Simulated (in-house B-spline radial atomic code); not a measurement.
Cn⁶⁺. Computed with a B-spline radial atomic code. Model: all-electron spherical atom, spin shells full or empty, radial basis limit, no spin-orbit coupling, Breit or QED, empty-state partial waves extrapolated as (l+1/2)^-4, RPA, G0W0 and static COHSEX of the highest shell as one setting changes (uncorrelated shells keep exact exchange).

Configuration taken from the isoelectronic series.

Empty minority-spin level lies below the highest occupied level: each spin potential is zero at infinity, spin occupations fixed.

In a row where one electron alone is correlated, RPA and GW hold only self-correlation.

Without the two-electron picture change, core correlation of heavy ions comes too large.

Given: element Cn; charge 6; filled core Rn; hamiltonian one-electron scalar X2C; mean-field start LDA VWN5; highest l of empty states 9; nuclear rms radius 6.0716 fm; highest mean-field shell 7s up.

Shell: 5f 7 7, 6d 5 0, 7s 1 0 (electrons up and down).

```csv
lowest nl shells left uncorrelated,RPA correlation energy (hartree),G0W0 level (eV),G0W0 minus most complete (meV),COHSEX level (eV)
0,-10.494,-81.783,0,-83.618
1,-10.042,-81.783,0.2,-83.618
2,-9.7826,-81.784,-0.5,-83.619
3,-9.0698,-81.783,0.7,-83.617
4,-8.8562,-81.786,-2.3,-83.624
5,-8.1851,-81.784,-1,-83.624
6,-7.041,-81.777,6.5,-83.611
7,-6.8474,-81.787,-3.7,-83.635
8,-6.2524,-81.786,-2.5,-83.64
9,?,?,?,?
10,?,?,?,?
11,-3.4712,-81.726,57,-83.573
12,-2.9674,-81.733,50.8,-83.603
13,-2.0578,-81.696,87,-83.518
14,-1.869,-81.763,20.5,-83.628
15,-0.50939,-81.352,430.9,-82.951
16,-0.17921,-81.137,646.4,-82.597
17,-0.010409,-80.438,1344.9,-81.058
```

Problem. What follows for lowest nl shells left uncorrelated = 9?

Solution. RPA correlation energy -5.1865 hartree; G0W0 level -81.768 eV; G0W0 minus most complete 15.5 meV; COHSEX level -83.613 eV.

Problem. What follows for lowest nl shells left uncorrelated = 10?

Solution. RPA correlation energy -3.6245 hartree; G0W0 level -81.706 eV; G0W0 minus most complete 77.2 meV; COHSEX level -83.527 eV.

Run times: 18 timed runs behind this needed 1.4 to 23 s of wall time each (median 11 s), on one thread of Arm Neoverse V1. The hosts were shared with other jobs.
